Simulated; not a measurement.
Input (CCSD(T)/def2-SVPD):

Input:
```yaml
crystal:
  periodic: [false, false, false]
  atoms:
    - {symbol: Sr, position_ang: [-0.33406487, -0.84412677, -0.58536016]}
    - {symbol: Cl, position_ang: [1.34919293, 1.19623489, -0.26723016]}
    - {symbol: Cl, position_ang: [-0.60245968, 0.69063672, 1.57568229]}
basis:
  gaussian:
    orbitals: def2-SVPD
total_charge: 1
magnetization: {spin_polarized: true, initial_magnetization: 1}
correlation: {method: ccsd_t, electrons: outside_noble_gas}
output: {forces: true}
```

End of the output:

```
cycle   9  -8.79473931 eV  change   -1.5e-6 eV  update   1.7e-5
cycle  10  -8.79473455 eV  change    4.8e-6 eV  update   1.0e-5
cycle  11  -8.79473329 eV  change    1.3e-6 eV  update   7.4e-6
cycle  12  -8.79473412 eV  change   -8.3e-7 eV  update   4.6e-6
cycle  13  -8.79473617 eV  change   -2.1e-6 eV  update   1.9e-6
cycle  14  -8.79473651 eV  change   -3.3e-7 eV  update   6.8e-7
cycle  15  -8.79473641 eV  change    9.5e-8 eV  update   2.4e-7
perturbative correction -0.24422902 eV, -0.0089752510 hartree
WARN: these amplitudes may be one of several solutions (largest doubles amplitude 0.04, level shift 0.02 eV)
the calculation of the forces begins
Total energy: -25831.13821671 eV, -949.2768204896 hartree
Atom 0 at    -0.334065    -0.844127    -0.585360 Å, force    -0.355385    -0.898000    -0.622719 eV/Å
Atom 1 at     1.349193     1.196235    -0.267230 Å, force     0.315221     0.484628     0.181494 eV/Å
Atom 2 at    -0.602460     0.690637     1.575682 Å, force     0.040165     0.413372     0.441225 eV/Å
Dipole moment:    -0.671684    -1.697236    -1.176949 e Å
```

The program attaches cautions to this result: other roots.
